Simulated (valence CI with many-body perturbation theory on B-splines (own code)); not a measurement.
**Mt⁹⁵⁺: electric-dipole lines**

Calculated by relativistic CI+MBPT: four valence electrons over a frozen Dirac-Fock core [Ne], radial functions for each j: 11 s, 11 p, 9 d, 7 f, 5 g, 2 h, 1 i, with the one-electron correlation potential Σ1 (screened to all orders), the two-electron term Σ2, the three-electron term Σ3, Breit, model QED; selected single and double excitations, second order for the rest (own B-spline code, finite nucleus).

The last digits are not significant, and no measured levels were compared; by estimate large intervals hold to a few tenths of a per cent, small ones and those within an open d or f shell to about a per cent.

Lines 51 to 100 of 279 in falling wavelength, among levels below 52753 × 10³ cm⁻¹, chosen from the strongest by gf and those to the six lowest levels. Wavelengths and rates use the calculated energies. Electric multipoles are in the length gauge, E1 and E2 with the static RPA response of the core. Weak lines are less certain than strong ones. Lines between different terms over intervals too small for the method are left out, as are lines whose strength nearly cancels. The highest levels of a list are the least certain.

Levels are named by their leading jj configuration (3d3/2^4 stands for four electrons in 3d with j = 3/2), which in mixed levels can hold well under half, so a name can repeat and another be missing. Letters in brackets count levels of one name in rising energy.

| λ vac (Å) | Upper | Lower | A (s⁻¹) | S (a.u.) |
| --- | --- | --- | --- | --- |
| 34.49 | (3p1/2^2 3d3/2^2) J=2 | (3p1/2^2 3p3/2 3d3/2) J=2 | 1.11e+11 | 1.12e-02 |
| 34.42 | (3s^2 3p1/2 3d3/2) J=2 | (3s^2 3p1/2 3p3/2) J=1 | 2.43e+06 | 2.45e-07 |
| 34.30 | (3p1/2^2 3p3/2 3d3/2) J=2 | (3s 3p1/2 3p3/2 3d3/2) J=2 [b] | 4.64e+10 | 4.62e-03 |
| 34.26 | (3s 3p1/2 3d3/2^2) J=3 | (3s 3p1/2 3p3/2 3d3/2) J=4 | 1.01e+11 | 1.41e-02 |
| 34.20 | (3s 3p1/2 3p3/2 3d3/2) J=2 [e] | (3s^2 3p3/2 3d3/2) J=3 | 6.24e+10 | 6.16e-03 |
| 34.14 | (3p1/2^2 3d3/2^2) J=2 | (3s 3p1/2 3d3/2^2) J=3 | 1.87e+11 | 1.83e-02 |
| 34.10 | (3s 3p1/2 3p3/2 3d3/2) J=2 [b] | (3s 3p1/2 3p3/2^2) J=3 | 1.61e+11 | 1.58e-02 |
| 33.58 | (3s 3p1/2^2 3d3/2) J=1 | (3s 3p1/2^2 3p3/2) J=2 | 2.02e+10 | 1.13e-03 |
| 33.51 | (3p1/2^2 3p3/2 3d3/2) J=1 | (3s 3p1/2 3p3/2 3d3/2) J=2 [b] | 1.76e+11 | 9.78e-03 |
| 32.40 | (3s 3p1/2^2 3d3/2) J=2 | (3s 3p1/2^2 3p3/2) J=2 | 1.63e+10 | 1.37e-03 |
| 31.49 | (3p1/2^2 3p3/2 3d3/2) J=3 | (3s 3p1/2 3p3/2 3d3/2) J=4 | 8.68e+10 | 9.37e-03 |
| 31.44 | (3p1/2^2 3p3/2 3d3/2) J=2 | (3s 3p1/2 3p3/2 3d3/2) J=3 [a] | 7.72e+10 | 5.92e-03 |
| 28.23 | (3s^2 3p1/2 3d3/2) J=1 | (3s^2 3p1/2 3p3/2) J=2 | 3.00e+10 | 9.98e-04 |
| 27.44 | (3s^2 3p1/2 3d3/2) J=1 | (3s^2 3p1/2 3p3/2) J=1 | 2.43e+09 | 7.44e-05 |
| 16.25 | (3s 3p1/2 3p3/2 3d5/2) J=2 [b] | (3s^2 3p3/2 3d3/2) J=2 | 2.36e+11 | 2.50e-03 |
| 16.04 | (3s 3p1/2^2 3d5/2) J=2 | (3s^2 3p1/2 3d3/2) J=1 | 4.34e+11 | 4.42e-03 |
| 15.86 | (3s 3p1/2 3p3/2 3d5/2) J=4 [b] | (3s^2 3p3/2 3d3/2) J=3 | 2.07e+11 | 3.67e-03 |
| 15.52 | (3s 3p1/2 3p3/2 3d5/2) J=4 [c] | (3s^2 3p3/2 3d3/2) J=3 | 9.52e+10 | 1.58e-03 |
| 15.50 | (3s 3p1/2 3p3/2 3d5/2) J=3 [d] | (3s^2 3p3/2 3d3/2) J=2 | 1.50e+11 | 1.93e-03 |
| 15.35 | (3s 3p1/2 3p3/2 3d5/2) J=1 [a] | (3s 3p1/2 3p3/2^2) J=1 [b] | 3.71e+11 | 1.99e-03 |
| 15.02 | (3s 3p1/2 3p3/2 3d5/2) J=3 [d] | (3s^2 3p3/2 3d3/2) J=3 | 1.24e+11 | 1.45e-03 |
| 14.92 | (3s 3p1/2 3p3/2 3d5/2) J=1 [b] | (3s 3p1/2 3p3/2^2) J=1 [b] | 2.95e+11 | 1.45e-03 |
| 14.77 | (3s 3p1/2^2 3d5/2) J=3 | (3s^2 3p1/2 3d3/2) J=2 | 6.68e+10 | 7.44e-04 |
| 14.60 | (3s 3p1/2 3p3/2 3d5/2) J=2 [b] | (3s 3p1/2 3p3/2^2) J=2 [b] | 7.78e+11 | 5.97e-03 |
| 14.52 | (3s 3p1/2 3p3/2 3d5/2) J=1 [c] | (3s 3p1/2 3p3/2^2) J=1 [b] | 9.18e+11 | 4.16e-03 |
| 14.48 | (3s^2 3d3/2 3d5/2) J=3 | (3s^2 3p3/2 3d3/2) J=2 | 2.56e+12 | 2.68e-02 |
| 14.47 | (3s^2 3p3/2 3d5/2) J=2 | (3s^2 3p3/2^2) J=2 | 1.80e+12 | 1.35e-02 |
| 14.47 | (3s 3p1/2 3p3/2 3d5/2) J=3 [c] | (3s 3p1/2 3p3/2^2) J=2 [b] | 5.66e+11 | 5.92e-03 |
| 14.46 | (3s 3p1/2 3p3/2 3d5/2) J=0 | (3s 3p1/2 3p3/2^2) J=1 [b] | 2.70e+12 | 4.02e-03 |
| 14.41 | (3s 3p1/2 3p3/2 3d5/2) J=1 [a] | (3s 3p1/2 3p3/2^2) J=0 | 7.81e+11 | 3.46e-03 |
| 14.37 | (3s^2 3p1/2 3d5/2) J=2 | (3s^2 3p1/2 3p3/2) J=2 | 3.37e+11 | 2.47e-03 |
| 14.34 | (3s 3p1/2^2 3d5/2) J=2 | (3s^2 3p1/2 3d3/2) J=2 | 4.36e+09 | 3.17e-05 |
| 14.33 | (3s 3p1/2 3p3/2 3d5/2) J=3 [b] | (3s 3p1/2 3p3/2^2) J=3 | 1.88e+12 | 1.91e-02 |
| 14.31 | (3s 3p1/2 3p3/2 3d5/2) J=2 [a] | (3s 3p1/2 3p3/2^2) J=2 [a] | 1.75e+12 | 1.27e-02 |
| 14.29 | (3s^2 3p1/2 3d5/2) J=3 | (3s^2 3p1/2 3p3/2) J=2 | 2.49e+12 | 2.51e-02 |
| 14.27 | (3s 3p1/2^2 3d5/2) J=2 | (3s 3p1/2^2 3p3/2) J=1 | 1.68e+12 | 1.21e-02 |
| 14.25 | (3s^2 3d3/2 3d5/2) J=2 | (3s^2 3p3/2 3d3/2) J=2 | 1.05e+12 | 7.52e-03 |
| 14.22 | (3s 3p1/2 3p3/2 3d5/2) J=2 [d] | (3s 3p1/2 3p3/2^2) J=1 [b] | 3.12e+12 | 2.21e-02 |
| 14.21 | (3s^2 3p3/2 3d5/2) J=1 | (3s^2 3p3/2^2) J=0 | 2.77e+12 | 1.18e-02 |
| 14.20 | (3s 3p1/2 3p3/2 3d5/2) J=4 [b] | (3s 3p1/2 3p3/2^2) J=3 | 1.55e+12 | 1.97e-02 |
| 14.20 | (3s^2 3d3/2 3d5/2) J=2 | (3s^2 3p3/2 3d3/2) J=1 | 1.93e+12 | 1.36e-02 |
| 14.16 | (3s^2 3p1/2 3d5/2) J=2 | (3s^2 3p1/2 3p3/2) J=1 | 2.61e+12 | 1.83e-02 |
| 14.14 | (3s 3p1/2^2 3d5/2) J=3 | (3s 3p1/2^2 3p3/2) J=2 | 2.35e+12 | 2.29e-02 |
| 14.13 | (3s 3p1/2 3p3/2 3d5/2) J=2 [c] | (3s 3p1/2 3p3/2^2) J=1 [a] | 2.64e+12 | 1.84e-02 |
| 14.09 | (3s 3p1/2 3p3/2 3d5/2) J=2 [b] | (3s 3p1/2 3p3/2^2) J=3 | 5.30e+11 | 3.66e-03 |
| 14.08 | (3s^2 3d3/2 3d5/2) J=1 | (3s^2 3p3/2 3d3/2) J=1 | 1.31e+12 | 5.41e-03 |
| 14.07 | (3s^2 3d3/2 3d5/2) J=1 | (3s^2 3p3/2 3d3/2) J=0 | 1.42e+12 | 5.86e-03 |
| 14.07 | (3s 3p1/2 3p3/2 3d5/2) J=1 [c] | (3s 3p1/2 3p3/2^2) J=1 [a] | 1.70e+12 | 7.01e-03 |
| 14.07 | (3s 3p1/2 3p3/2 3d5/2) J=3 [a] | (3s 3p1/2 3p3/2^2) J=2 [a] | 3.62e+12 | 3.49e-02 |
| 14.06 | (3s^2 3d3/2 3d5/2) J=3 | (3s^2 3p3/2 3d3/2) J=3 | 3.17e+11 | 3.04e-03 |

Timing: the calculation behind this took 3.5 min of wall time on one thread of Arm Neoverse V1. The host was shared with other jobs.
